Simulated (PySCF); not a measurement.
Species: C2H9NSeSi.
SMILES: `CN(C)[SiH2][SeH]`

Torsions of this conformer, `[CH3:1][N:2]([CH3:3])[SiH2:4][SeH:5]`: C1–N2–Si4–Se5 -136°, H–Se5–Si4–N2 -128°.

The closed-shell ground state was solved at several levels (PySCF, density fitting, gas phase). Geometry: PBE0-D3(BJ)/def2-SVP, one conformer, isolated molecule. Relativistic effects, spin–orbit coupling among them, are left out although an element past zinc is present.

| level | basis functions | HOMO (eV) | LUMO (eV) | gap (eV) | dipole (D) |
| --- | --- | --- | --- | --- | --- |
| LC-wPBE/pcSseg-1 | 161 | -9.13 | 2.39 | 11.52 | 1.82 |
| B3LYP/def2-SVPD | 197 | -6.31 | -0.39 | 5.92 | 1.60 |
| PBE/pcSseg-1 | 161 | -5.20 | -0.73 | 4.47 | 1.59 |
| PBE0/pcSseg-1 | 161 | -6.47 | 0.14 | 6.61 | 1.69 |
| KT3/pcSseg-1 | 161 | -5.31 | -0.77 | 4.54 | 1.50 |
| LDA/def2-SVPD | 197 | -5.34 | -1.10 | 4.24 | 1.62 |
| LC-wPBE/def2-SVPD | 197 | -9.14 | 1.82 | 10.96 | 1.71 |
| KT2/pcSseg-1 | 161 | -5.29 | -0.80 | 4.49 | 1.55 |
| CAM-B3LYP/pcSseg-1 | 161 | -7.79 | 1.22 | 9.01 | 1.66 |
| PBE/def2-SVPD | 197 | -5.26 | -0.95 | 4.31 | 1.57 |
| BHandHLYP/def2-SVPD | 197 | -7.69 | 0.57 | 8.26 | 1.65 |
| HF/def2-SVPD | 197 | -9.42 | 2.11 | 11.53 | 1.78 |
| PBE0/cc-pVDZ | 132 | -6.33 | 0.33 | 6.66 | 1.60 |

Task: Estimate the row for LDA/pcSseg-1, a basis of 161 functions; the other rows only guide the guess.

Result: HOMO -5.28 eV, LUMO -0.88 eV, gap 4.40 eV, dipole 1.64 D.

Task: How far do the dipole and the HOMO energy spread over the levels?

Result: The dipole runs from 1.50 to 1.82 D (mean 1.64 D) and the HOMO from -9.42 to -5.20 eV.

Run times: 14 timed runs behind this (inputs of 14 atoms) needed 21 s to 2.5 min of wall time each (median 34 s), on one thread of Arm Neoverse V1 or Intel Xeon Platinum 8259CL. Of these: PBE0/pcSseg-1 NMR shielding, 21 s; CAM-B3LYP/pcSseg-1 NMR shielding, 31 s; KT3/pcSseg-1 NMR shielding, 34 s; LC-wPBE/pcSseg-1 NMR shielding, 44 s; TDDFT LDA/def2-SVPD, 96 s; TDDFT LC-wPBE/def2-SVPD, 2.5 min. This isn't a like-for-like benchmark. The hosts were shared, so the times are rough.
